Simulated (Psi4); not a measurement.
MP2, SCS-MP2 and SOS-MP2 from spin components

System: H$_{4}$AlO$_{4}$, charge -1, singlet, at a GFN2-xTB geometry (such geometries of metal compounds can be far from the true shape) (a gas-phase anion, which may not be bound at this level). Level: MP2/6-31G (Psi4). Sums are taken with unrounded values, so a last digit can differ.

Input for Psi4:
```
memory 2 GB

molecule mol {
-1 1
Al   -0.000000   -0.000000   -0.000000
O     1.600131   -0.418615   -0.569455
H     1.764274   -0.418334   -1.502259
O     0.114703    0.262632    1.725632
H     0.838518    0.774101    2.059637
O    -0.519945    1.407451   -0.899264
H    -1.430292    1.664718   -0.852893
O    -1.194889   -1.251468   -0.256913
H    -1.172500   -2.020486    0.295516
}

set {
  basis 6-31g
  reference rhf
}

energy('mp2')
print_variables()
```

It gave an SCF energy of -543.803144 Eh, a same-spin correlation energy of -0.137945 Eh and an opposite-spin one of -0.398888 Eh.

Q: Work out the MP2, SCS-MP2 (6/5 and 1/3) and SOS-MP2 (1.3 and 0) correlation and total energies.

A: MP2: -0.398888 + (-0.137945) = -0.536833 Eh, total -544.339978 Eh, as the program printed. SCS-MP2: 1.2 × (-0.398888) + (-0.137945)/3 = -0.524648 Eh, total -544.327792 Eh. SOS-MP2: 1.3 × (-0.398888) = -0.518555 Eh, total -544.321699 Eh. Opposite spins carry 74 % of the MP2 correlation; same-spin pairs are already kept apart by exchange.
